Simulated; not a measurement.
Reaction (redistribution): `[SiH3][AlH][SnH3]` + `CB(C)C` → `CB(C)[SiH3]` + `[CH3][AlH][SnH3]`

Program: an electronic-structure code. Geometries: PBE0-D4/def2-TZVP. ΔE: electronic, gas phase. CCSD(T)/CBS adds triple-zeta CCSD(T) − MP2 to the extrapolated MP2 energy (def2 sets, frozen cores). Functionals use def2-TZVPP. Elements past krypton have def2 core potentials. For Sn outer-core shells are correlated without core-valence functions, which leaves a few kJ/mol of doubt a bond.

`[SiH3][AlH][SnH3]`:

```xyz
10

Si   -0.186   -1.298   -1.821
Al    0.955    0.301   -0.345
Sn   -0.233    1.115    1.893
H    -0.497   -2.548   -1.068
H     0.593   -1.677   -3.033
H    -1.488   -0.728   -2.274
H     2.399    0.870   -0.691
H    -0.435    2.815    1.930
H    -1.788    0.437    2.123
H     0.681    0.712    3.285
```

`CB(C)C`:

Cartesian coordinates in Å:
```
C 1.336 0.799 0.207
B 0.017 -0.020 -0.016
C -0.592 -0.845 1.171
C -0.722 0.017 -1.398
H 1.892 1.035 -0.703
H 2.011 0.342 0.937
H 1.035 1.760 0.651
H -1.680 -0.948 1.131
H -0.293 -0.501 2.165
H -0.191 -1.864 1.066
H -0.058 0.134 -2.258
H -1.358 0.916 -1.384
H -1.397 -0.826 -1.569
```

`CB(C)[SiH3]`:

Cartesian coordinates in Å:
```
C 1.136 1.184 0.141
B 0.055 0.097 -0.152
C -0.606 -0.008 -1.562
Si -0.503 -1.150 1.352
H 1.219 1.506 1.182
H 2.093 0.688 -0.094
H 1.080 2.058 -0.514
H -0.850 -1.025 -1.877
H -1.577 0.504 -1.463
H -0.062 0.508 -2.358
H -1.448 -0.416 2.249
H -1.196 -2.391 0.900
H 0.659 -1.555 2.195
```

`[CH3][AlH][SnH3]`:

Cartesian coordinates in Å:
```
C -1.161 1.635 0.298
Al -0.545 0.110 -0.751
Sn 1.344 -1.545 0.132
H -0.982 2.566 -0.251
H -0.679 1.719 1.274
H -2.244 1.576 0.456
H -1.183 -0.163 -2.184
H 0.801 -3.168 0.234
H 1.934 -1.146 1.690
H 2.715 -1.583 -0.897
```

Question: Is it downhill or uphill in electronic energy at CCSD(T)/CBS, and by how much? (An estimate is asked.)

Answer: the program gave: Uphill: ΔE = +0.34 eV.

Question: What do these levels give: BLYP-D4, PBE0-D4, r2SCANh-D4, SCS-MP2/def2-TZVPP, MP2/def2-QZVPP, HF/CBS(def2)? (Estimate.)

Answer: The calculation gave: BLYP-D4 0.31, PBE0-D4 0.38, r2SCANh-D4 0.35, SCS-MP2/def2-TZVPP 0.32, MP2/def2-QZVPP 0.31, HF/CBS(def2) 0.38 eV.

Largest T1 diagnostic among the species: 0.014.

In def2-TZVPP, CCSD(T) changes the Hartree–Fock value by −0.03 eV (the triples alone add −0.01 eV) and MP2 changes it by −0.07 eV. At CCSD(T), def2-SVP lies +0.05 eV from the extrapolated value and def2-TZVPP +0.01 eV. Leaving LDA and LC-ωPBE aside and taking each functional with its dispersion term where it has one, the values, not all of them listed here, spread over 0.08 eV, from ωB97M-V to HSE06-D4.

Wall-clock times of runs on species here (10 to 13 atoms): BLYP-D4/def2-TZVPP single point (4 runs), 1 to 3.2 s each; LC-wPBE/def2-TZVPP single point (3 runs), 1.8 to 3.6 s each; r2SCANh-D4/def2-TZVPP single point (4 runs), 2 to 7 s each; wB97M-V/def2-TZVPP single point (4 runs), 4.2 to 19 s each; PBE0-D4/def2-TZVP relaxation (4 runs), 8.5 to 44 s each; PBE0-D4/def2-TZVP vibrational analysis (4 runs), 69 s to 2.8 min each. They ran on 2 to 4 threads of Arm Neoverse V2 or Intel Xeon 6975P-C. The hosts were shared, and the program was a development build.
